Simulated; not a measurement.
Input (PBE0/def2-SVP):

Input:
```yaml
crystal:
  periodic: [false, false, false]
  atoms:
    - {symbol: Ga, position_ang: [0.84161737, 0.39348325, 0.27558982]}
    - {symbol: I, position_ang: [-0.57027994, 1.57854338, -1.50881812]}
    - {symbol: I, position_ang: [0.07801318, -1.80869395, 1.34762407]}
basis:
  gaussian:
    orbitals: def2-SVP
hamiltonian:
  xc: {name: PBE0}
magnetization: {spin_polarized: true, initial_magnetization: 1}
```

Output:

```
Functional definition: PBE0
integrals: 0.04 GiB planned
987 factors; integrals over basis functions are off by at most 1.9e-4 eV
mean field: 0.75 GiB planned
mean field evaluation 1: about -68568.3067 eV, gradient 1.3e1 eV
mean field evaluation 2: about -68567.3841 eV, gradient 2.0e1 eV
mean field evaluation 4: about -68569.0994 eV, gradient 4.9e-1 eV
mean field evaluation 8: about -68569.1142 eV, gradient 1.3e-2 eV
mean field evaluation 16: about -68569.1142 eV, gradient 4.4e-5 eV
mean field -68569.11416871 eV, -2519.8684678853 hartree, gradient 4.3e-5 eV, S^2 0.755185; 0 other end points of the search recorded, 0 dependent functions left out
reference -68569.11419072 eV, -2519.8684686939 hartree; 41, 40 occupied and 43, 44 virtual orbitals, 987 factors
Total energy: -68569.11419072 eV, -2519.8684686939 hartree
```

It need not be the lowest isomer of its formula.
